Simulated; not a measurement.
A nudged elastic band was laid between two geometries of FH + H4O2Sn (9 atoms, charge 0, multiplicity 1).

Theory: RKS PBE0-D4/def2-SVP.

| Property | Result |
| --- | --- |
| movable images | 5 |
| climbing image | yes |
| spring | 5.0 eV/Å² |
| optimiser | quadratic models (default) |
| start path | through a guess of the saddle point |
| force threshold | 0.05 eV/Å |
| iteration limit | 60 |
| end points | relaxed |

First end point:

```xyz
9
Properties=species:S:1:pos:R:3
Sn -0.388 -0.016 0.294
H -0.759 -0.209 1.940
O 1.635 -0.211 0.184
H 1.955 -0.462 -0.690
H -0.949 1.266 -0.664
O -0.995 -1.598 -0.741
H -0.860 -2.430 -0.274
F 1.249 1.902 1.250
H 1.741 1.179 0.834
```

Last end point:

```xyz
9
Properties=species:S:1:pos:R:3
Sn 0.246 0.435 -0.731
H -0.506 -0.564 3.125
O 1.921 0.033 -1.666
H 2.398 -0.706 -1.267
H -0.697 1.481 -1.672
O -0.591 -1.241 -0.134
H -0.661 -1.253 0.831
F 0.689 1.279 0.965
H -0.170 -0.041 2.682
```

(1) What changes between the two ends?

(2) What energy profile does the band end with?

(3) What is the geometry of the highest image?

(4) What are the harmonic wavenumbers there?

## Answers

(1) Bonds broken: Sn1–H2, F8–H9. Bonds formed: Sn1–F8, H2–H9. FH + H4O2Sn becomes FH3O2Sn + H2.

(2) The forces met the threshold. The highest image is number 3 of 0 to 6, 149.7 kJ/mol above the first end and 124.5 kJ/mol above the last; the last end lies 25.2 kJ/mol above the first. A vibrational analysis at the climbing image gives one clearly imaginary mode, 1007i cm⁻¹: a first-order saddle point. The orbitals stay closed-shell, which can raise the energy where a bond breaks towards radicals; this wasn't checked here.

```
image  path coordinate (Å)  energy (kJ/mol)  Sn1–H2 (Å)  F8–H9 (Å)  Sn1–F8 (Å)
    0                 0.00              0.0        1.70       0.97        2.70
    1                 1.21             41.9        1.71       0.93        2.75
    2                 2.42             64.5        1.74       0.93        2.72
    3                 3.64            149.7        2.05       1.20        2.16
    4                 4.80             50.2        2.85       1.93        1.95
    5                 5.96             27.0        3.71       2.23        1.95
    6                 7.12             25.2        4.05       2.33        1.95
```

(3) 
```xyz
9
Properties=species:S:1:pos:R:3
Sn 0.179 0.229 -0.121
H -0.496 0.059 1.802
O 1.957 -0.010 -0.916
H 2.077 -0.948 -1.113
H -0.820 1.402 -0.831
O -0.414 -1.652 -0.339
H -1.049 -1.925 0.333
F 1.019 1.490 1.421
H 0.176 0.778 1.898
```

(4) 1007i, 58, 160, 182, 209, 286, 317, 507, 607, 617, 629, 656, 842, 910, 926, 1200, 1645, 1952, 2000, 3865, 3896 cm⁻¹.

Run time: 4 min on 2 threads of AMD EPYC 7B13 (Zen 3), on a shared host, peak memory 0.23 GiB.
